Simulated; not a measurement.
Values are calculated unless marked as measured or tabulated.
Am56+, 39 electrons, occupied as [Kr] 4d3. Code: a radial shooting solver on a logarithmic mesh with Libxc functionals. Model: Dirac Kohn-Sham, PBE, spin-unpolarised, spherical densities, point nucleus; open shells are shared between the two j in proportion to 2j + 1.

Radial electron density D(r) = 4 pi r^2 rho(r):

r (bohr),D(r) (e/bohr)
0.001745,53.84
0.0022,68.90
0.002797,86.83
0.003556,106.1
0.004521,124.9
0.005701,139.9
0.007247,149.0
0.009213,149.5
0.01171,142.4
0.01477,133.7
0.01878,132.2
0.02387,145.6
0.03035,169.1
0.03827,183.7
0.04865,173.5
0.06185,148.6
0.07862,144.2
0.09915,164.4
0.126,161.4
0.1602,109.9
0.2037,66.49
0.2569,60.65
0.3266,47.32
0.4151,18.38
0.5278,2.965
0.6656,0.1882
0.8461,0.003098

D(r) has 3 maxima, at r = 0.00830, 0.0395, 0.111 bohr, and minima at 0.0172, 0.0720 bohr, inside which lie 2.09, 10.88 electrons.

The run behind this needed 0.11 s (wall time) on one thread (processor not recorded).
